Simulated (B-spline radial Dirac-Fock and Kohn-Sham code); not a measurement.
**Np⁵⁺: L3-M45M45 lines in intermediate coupling**

System: the Np⁵⁺ ion in the configuration [Rn] 7s2 (not the ground configuration).

The computed values come from a radial finite-basis atomic code: Dirac-Fock (average of configuration) total-energy differences with a finite nucleus, the Breit interaction including its frequency dependence, and self-energy and vacuum-polarisation corrections. The two-hole levels come from diagonalising the Coulomb interaction among the jj configurations; intensities are independent-particle Coulomb rates. Kinetic energies are from the vacuum level. Electron correlation is not included.

| kinetic energy (eV) | J | leading jj holes (weight) | leading LS term (weight) | intensity (%) |
| --- | --- | --- | --- | --- |
| 9678.0 | 0 | M4M4 (1.00) | ³P0 (0.55) | 0.5 |
| 9708.9 | 2 | M4M4 (1.00) | ³F2 (0.64) | 2.7 |
| 9882.7 | 4 | M4M5 (1.00) | ¹G4 (0.84) | 47.3 |
| 9883.9 | 1 | M4M5 (1.00) | ³P1 (1.00) | 0.5 |
| 9889.7 | 2 | M4M5 (1.00) | ³P2 (0.51) | 6.1 |
| 9902.3 | 3 | M4M5 (1.00) | ³F3 (1.00) | 8.0 |
| 10047.7 | 0 | M5M5 (1.00) | ¹S0 (0.55) | 1.5 |
| 10074.0 | 2 | M5M5 (1.00) | ¹D2 (0.49) | 7.9 |
| 10085.0 | 4 | M5M5 (1.00) | ³F4 (0.84) | 25.6 |

The strongest line, by its leading LS label ¹G4, lies at 9882.7 eV. The mean weight of the leading component is 1.00 in jj and 0.71 in LS coupling, so jj labels describe these levels better.
